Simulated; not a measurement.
I V, configuration [Kr] 4d10 5s1.5 5p1.5 (fractional occupations, a model configuration). Calculated with a radial shooting solver on a logarithmic mesh with Libxc functionals: scalar-relativistic Kohn-Sham, PBEsol, spin-polarised, spherical densities, finite nucleus; open shells are filled with parallel spins first (spin-orbit coupling, left out, can overturn this in heavy ions); Fermi nuclear charge, rms radius 4.75 fm.

Unscreened Slater integrals over Kohn-Sham orbitals (eV). They are taken over the spin-up orbitals. Empty in this configuration: 6s.

\begin{tabular}{lr}
integral & value \\ \hline
F0(5p,5p) & 12.133 \\
F2(5p,5p) & 6.6498 \\
F0(5p,5s) & 12.835 \\
G1(5p,5s) & 8.6842 \\
F0(5p,4d) & 14.950 \\
F2(5p,4d) & 4.5069 \\
G1(5p,4d) & 1.4552 \\
G3(5p,4d) & 1.3719 \\
F0(5p,4p) & 15.219 \\
F2(5p,4p) & 3.9339 \\
G0(5p,4p) & 0.80196 \\
G2(5p,4p) & 1.0365 \\
F0(5p,6s) & 8.1307 \\
G1(5p,6s) & 0.86471 \\
F0(5s,5s) & 13.732 \\
F0(5s,4d) & 16.605 \\
G2(5s,4d) & 2.1584 \\
F0(5s,4p) & 16.956 \\
G1(5s,4p) & 1.2890 \\
F0(5s,6s) & 8.3179 \\
G0(5s,6s) & 0.53676 \\
F0(4d,4d) & 26.852 \\
F2(4d,4d) & 13.605 \\
F4(4d,4d) & 9.0324 \\
F0(4d,4p) & 28.668 \\
F2(4d,4p) & 14.582 \\
G1(4d,4p) & 18.560 \\
G3(4d,4p) & 11.505 \\
F0(4d,6s) & 9.0179 \\
G2(4d,6s) & 0.44329 \\
F0(4p,4p) & 30.917 \\
F2(4p,4p) & 16.228 \\
F0(4p,6s) & 9.1150 \\
G1(4p,6s) & 0.31743 \\
F0(6s,6s) & 6.8166 \\
\end{tabular}

Derived for the open shells (J is the average intra-shell exchange parameter used in DFT+U). 5p: J = F2/5 = 1.330 eV.

The run behind this took 0.22 s (wall time) on one thread (processor not recorded).
